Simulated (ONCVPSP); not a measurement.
Nd (Z = 60): ONCV pseudisation with PBE, scalar-relativistic reference atom.

ONCVPSP 4.0.1 input, shortened (lines: element, Z, core and valence counts, functional; n l f; lmax; l rc ep ncon nbas qcut; lloc lpopt rc5 dvloc0; l nproj debl; icmod fcfact rcfact), PBE, scalar-relativistic:

```
  Nd 60.00   10    4        4      upf
    1    0    2.00
    2    0    2.00
    2    1    6.00
    3    0    2.00
    3    1    6.00
    3    2   10.00
    4    0    2.00
    4    1    6.00
    4    2   10.00
    5    0    2.00
    4    3    4.00
    5    1    6.00
    6    0    1.50
    6    1    0.50
    3
    0    3.05    0.00    4    7    2.10
    1    2.45    0.00    3    6    6.50
    2    2.65    0.20    4    7    3.50
    3    1.30    0.00    3    8   14.70
    4    2    0.90    3.00
    0    2    2.60
    1    3    0.40
    2    2    3.90
    3    2    3.50
    2    0.40    0.95
```

In the d channel the program set the typed energies aside and used 0.050, 3.950 Ha.

Calculated quality:

```json
{
 "Cutoffs needed": "79 Ha and 90 Ha (the cutoffs (Ha) at which the residual kinetic energy of the hardest occupied pseudo-wave falls to 1 and 0.1 mHa per electron)",
 "Ghost test": "ghosts flagged at negative energy: s at -124.0 eV; GHOST(+) flagged for s at 42.3 eV, p at 183.8 eV; a true bound ghost makes a file unfit for plane-wave use",
 "Configuration tests": "tests left out (the all-electron energies of this program are off by 10 to 40 meV for near-neutral 4f atoms)",
 "rms error of d²Exc/dni dnj": "9.73 mHa without and 5.45 mHa with the model core"
}
```

Generation and tests took about 7.3 s on one core of a shared server CPU.
